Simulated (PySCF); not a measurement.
C2H2Cl2, triplet, geometry from GFN2-xTB (a higher spin typed on purpose: for a closed-shell molecule this is an excited state). Base run: BLYP/6-311G** (PySCF).

Here is a job for PySCF.
```python
from pyscf import gto, scf, dft

mol = gto.M(
    atom='''
Cl    1.84580219    0.10502188    0.36542902
C     0.62756750   -0.33863555   -0.77902184
C    -0.61363959    0.33010290   -0.79364259
Cl   -1.85199473   -0.10122815    0.33379943
H     0.79134647   -1.31157673   -1.21145625
H    -0.76964071    1.29827915   -1.23944078
''',
    basis='6-311g**',
    spin=2,
    verbose=3,
)

mf = dft.UKS(mol)
mf.xc = 'blyp'
mf.kernel()
```

Variants of this job, named by their change:

| change | ΔE vs base (mEh) | fitting functions | dipole (D) |
|---|---|---|---|
| base | 0.000 | - | 1.01 |
| auxbasis = cc-pvdz-jkfit | -0.142 | 410 | 1.01 |
| auxbasis = even-tempered beta=1.6 | -0.036 | 1034 | 1.01 |
| auxbasis = cc-pvtz-jkfit | -0.063 | 460 | 1.01 |
| auxbasis = def2-universal-jkfit | -0.077 | 442 | 1.01 |
| auxbasis = default (with mf = mf.density_fit()) | -0.063 | 460 | 1.01 |
| auxbasis = def2-universal-jfit | -0.144 | 222 | 1.01 |
| auxbasis = autoaux | -0.071 | 684 | 1.01 |
| auxbasis = def2-tzvp-ri | -58.888 | 408 | 1.02 |
| auxbasis = def2-svp-ri | -1701.1 | 248 | 0.93 |

A fitting set is made for a task (jfit for Coulomb, jkfit for Coulomb and exchange, ri for correlation) and for a family of orbital bases.

Open shells are given as the SCF converged; they aren't shown to be the lowest states, and a large step between rows can be another state.
